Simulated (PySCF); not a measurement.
B(H)3(HNMe2) (C2H10BN), SMILES B.CNC (of its parts, which are bonded in the computed structure), neutral, multiplicity 1. Atoms are numbered in the order given.

```xyz
14

B      1.5766    -0.1163     0.0000
H      2.0605     0.3631    -1.0281
H      1.5650    -1.3508     0.0000
H      2.0605     0.3631     1.0281
C     -0.7022    -0.0998    -1.2261
N      0.0012     0.3382     0.0000
C     -0.7022    -0.0998     1.2261
H     -1.7581     0.2416    -1.2328
H     -0.6658    -1.2045    -1.2676
H     -0.1639     0.2968    -2.1052
H      0.0242     1.3689     0.0000
H     -1.7581     0.2416     1.2328
H     -0.6658    -1.2045     1.2676
H     -0.1639     0.2968     2.1052
```

Coordinates come from a PBE-D3(BJ)/def2-SVP optimisation. The isomer is the one that the SMILES or the coordinates give; other isomers of the formula were not compared.

Two levels are set side by side: PBE/pcSseg-1 (PySCF) and PBE0/pcSseg-1 (PySCF). GIAO shifts against BF3 (¹¹B), NH3 (¹⁵N), TMS (¹H), TMS (¹³C) at the same level; non-relativistic, no solvent, atoms listed together averaged. Differences are taken from unrounded values.

```json
[
 {"quantity": "δ(¹¹B) of B1 (ppm)", "PBE": "-28.1"},
 {"quantity": "δ(¹³C) of C5, C7 (ppm)", "PBE": "50.9"},
 {"quantity": "δ(¹⁵N) of N6 (ppm)", "PBE": "71.2"},
 {"quantity": "δ(¹H) of H11 (ppm)", "PBE": "3.32"}
]
```

Problem. These are the PBE values. What does PBE0 give? (The exact figures need the calculation; the answer reports its results.)

Solution. 
```
quantity                 PBE0  PBE minus PBE0
----------------------  -----  --------------
δ(¹¹B) of B1 (ppm)      -27.9            -0.3
δ(¹³C) of C5, C7 (ppm)   49.2             1.7
δ(¹⁵N) of N6 (ppm)       60.7            10.5
δ(¹H) of H11 (ppm)       3.04            0.28
```

Rough cost on one machine, each run with all the roots and properties that it gave: PBE0 against PBE within a factor of 2.
